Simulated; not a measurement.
C₃H₅AsO (`[AsH2]/C=C1/CO1`), relaxed with RKS PBE0-D4/def2-TZVP from a PBE-D4/def2-SVP geometry. The force threshold is 0.005 eV/Å; the program also tests the step.

Total charge 0; spin multiplicity 1.

Start:

```xyz
10

As   -1.929    0.128   -1.217
C    -0.424   -0.568   -0.176
C     0.521    0.261    0.280
C     1.734    0.640    0.973
O     0.832    1.580    0.267
H    -1.863   -0.977   -2.297
H    -3.007   -0.672   -0.449
H    -0.323   -1.639    0.053
H     1.740    0.746    2.073
H     2.720    0.500    0.493
```

```
step  energy (eV)  largest force (eV/Å)  largest move (Å)
   1  -66067.1058                 0.691             0.000
   2  -66067.1569                 0.315             0.031
   3  -66067.1610                 0.054             0.012
   4  -66067.1612                 0.020             0.010
   5  -66067.1613                 0.013             0.003
   6  -66067.1613                 0.008             0.001
   7  -66067.1613                 0.002             0.002
```

End:

```xyz
10

As   -1.906    0.119   -1.200
C    -0.414   -0.564   -0.168
C     0.516    0.252    0.279
C     1.715    0.631    0.962
O     0.823    1.560    0.263
H    -1.840   -0.956   -2.280
H    -2.976   -0.661   -0.443
H    -0.315   -1.618    0.059
H     1.717    0.741    2.042
H     2.681    0.496    0.485
```

Hardware: 4 threads of a server CPU on a shared host. Wall time 29 s, peak host memory 0.57 GiB.
